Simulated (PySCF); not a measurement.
## Removing the step error of a finite difference

System: OPb, singlet, geometry from GFN2-xTB (such geometries of metal compounds can be far from the true shape) (core potentials on Pb). Level: PBE0/def2-SVPD, polarisability run with PySCF. Sums are taken with unrounded values, so a last digit can differ.

Second differences of the energy in a field along z gave a polarisability along z of 57.468 bohr³ at step 0.005 and 58.205 bohr³ at step 0.02 (atomic units).

Extrapolate to zero step.

The leading error of a symmetric difference goes as h², so A(h) = A0 + c h². Then c = (58.205 - (57.468))/(0.02² - 0.005²) = 1970 (atomic units) and A0 = 57.468 - c × 0.005² = 57.419 bohr³. The analytic value from the same program and level is 57.421 bohr³: the smaller step missed it by 0.047, the extrapolation by -0.002.
